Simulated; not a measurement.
Polarisabilities and homonuclear dispersion coefficients (atomic units). Code: a radial shooting solver on a logarithmic mesh with Libxc functionals. Model: scalar-relativistic Kohn-Sham, exchange-only LDA, spin-polarised, spherical densities, finite nucleus; open shells are filled with parallel spins first (spin-orbit coupling, left out, can overturn this in heavy ions); Fermi nuclear charge, rms radius of each element as measured or else 0.836 A^(1/3) + 0.57 fm. Response by self-consistent Sternheimer equations with the Hartree and adiabatic exchange-only LDA kernel, the relativistic mass of each level held fixed and spin-orbit coupling left out. For heavy and open-shell atoms this level of theory can miss by tens of per cent. "Uncoupled" leaves out the induced potential. Quadrupole and octupole values are given only where no p, d or f shell is open.

| species | configuration | alpha1 (bohr^3) | alpha1, uncoupled | alpha2 (bohr^5) | alpha3 (bohr^7) | C6 | C8 | recommended alpha1 |
|---|---|---|---|---|---|---|---|---|
| Ni | [Ar] 3d8 4s2 | 47.86 | 87.99 | - | - | 384.7 | - | 49 +/- 3 |
| Br | [Ar] 3d10 4s2 4p5 | 24.00 | 36.61 | - | - | 197.2 | - | 21 +/- 1 |
| Bk | [Rn] 5f9 7s2 | 140.1 | 283.4 | - | - | 2096 | - | 125 +/- 25 |
| Ra2+ | [Rn] | 14.11 | 24.21 | 71.21 | 704.1 | 127.3 | 3345 | - |
| Sm+ | [Xe] 4f6 6s1 | 80.92 | 129.3 | - | - | 727.9 | - | - |
| Pu+ | [Rn] 5f6 7s1 | 65.63 | 144.3 | - | - | - | - | - |
| Sb3+ | [Kr] 4d10 5s2 | 10.14 | 19.25 | 29.31 | 167.4 | 48.67 | 842.5 | - |
| Ar2+ | [Ne] 3s2 3p4 | 4.921 | 7.974 | - | - | 17.41 | - | - |
| F | [He] 2s2 2p5 | 4.563 | 5.337 | - | - | 12.48 | - | 3.74 +/- 0.08 |

Recommended values: Schwerdtfeger and Nagle, table of static dipole polarisabilities (2023 update), measured or computed.

Timing: 9 timed runs behind this took 0.65 to 6 s of wall time each (median 2.5 s), on one thread (processor not recorded).
